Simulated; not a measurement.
Reactions of C2H8OSSi (`[SiH3]OCCS`).

Computed with an electronic-structure code on PBE0-D4/def2-TZVP structures; ΔE is electronic, products minus reactants. CCSD(T)/CBS is the MP2 limit (def2-TZVPP, def2-QZVPP) plus CCSD(T) − MP2 in def2-TZVPP, frozen cores. This one scheme is used for every species. DFT in def2-TZVPP. One conformer a species, not always the lowest.

| reaction | ωB97X-V (kcal/mol) | r2SCAN-D4 (kcal/mol) | CCSD(T)/CBS(def2) (kcal/mol) |
| --- | --- | --- | --- |
| `[SiH3]OCCS` + H₂O → `OCCO[SiH3]` + H₂S | 5.6 | 6.2 | 8.1 |
| `[SiH3]OCCS` + `C#CO` → `C#COCCS` + `O[SiH3]` | -2.7 | -3.2 | -3.2 |
| `[SiH3]OCCS` + `C=N` → `C=NCO[SiH3]` + CH₃SH | -0.2 | -1.2 | 1.0 |
| `[SiH3]OCCS` + `[SiH3]S` → `[SiH3]SCS` + `CO[SiH3]` | 6.7 | 6.0 | 6.4 |
| `[SiH3]OCCS` + `OCF` → `FCOCS` + `CO[SiH3]` | 11.8 | 11.9 | 13.4 |

Largest T1 diagnostic: 0.013, for `C#CO`.

Wall times of runs on species here: PBE0-D4/def2-TZVP vibrational analysis (12 runs), 0.8 s to 4.7 min each. They ran on 2 to 4 threads of various Arm Neoverse and Intel Xeon processors (where recorded). Some shared hosts; development build.
